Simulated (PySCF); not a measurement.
**Core levels of SMILES [O+]#[C-]->[Rh+]1234(<-[C-]#[O+])<-[cH]5[cH]->1[cH]->2[c-]->3(S)[cH]->45, C7H5O2RhS**

Geometry (Å), atoms numbered from 1 in this order:
```xyz
16

Rh    0.164    0.219   -0.879
C    -0.777   -0.601    1.060
S    -2.173   -1.657    1.223
C    -0.890    0.845    1.015
C     0.410    1.396    1.063
C     1.327    0.301    1.005
C     0.594   -0.932    1.088
H    -1.642   -2.713    0.570
H    -1.830    1.395    1.015
H     0.665    2.454    1.078
H     2.414    0.385    1.020
H     1.015   -1.933    1.146
C     1.481    0.219   -2.174
O     2.304    0.217   -2.971
C    -1.141    0.192   -2.195
O    -1.956    0.181   -2.999
```

Level of theory for the core levels: PBE0/pcSseg-1 (x2c-TZVPall-2c with s functions decontracted on Rh, pcSseg-1 with s functions decontracted on S), gas phase, Gaussian nuclear model, structure from PBE0-D3(BJ)/def2-SVP (PySCF 2.14.0).

Spinor energies are not binding energies: they lack relaxation and carry the functional's self-interaction error, while the splittings of deep shells compare well with spectra.

Question: List the spinor energies −ε of Rh1 between 25 eV and 9 keV with their spin–orbit splittings (spin–orbit X2C-1e with SNSO screening).

Answer: 
```tsv
shell	−ε (eV)	splitting (eV)
2s	3369.0	
2p1/2	3116.7	144.35
2p3/2	2972.3	
3s	612.1	
3p1/2	513.1	25.16
3p3/2	487.9	
3d3/2	312.9	4.87
3d5/2	308.1	
4s	88.44	
4p1/2	57.90	4.10
4p3/2	53.80
```

Cost: the PySCF run behind this (16 atoms in its input) took 12 min of wall time on one thread of Arm Neoverse V1, with a peak memory of 2.2 GiB. The host was shared, so the time is rough.
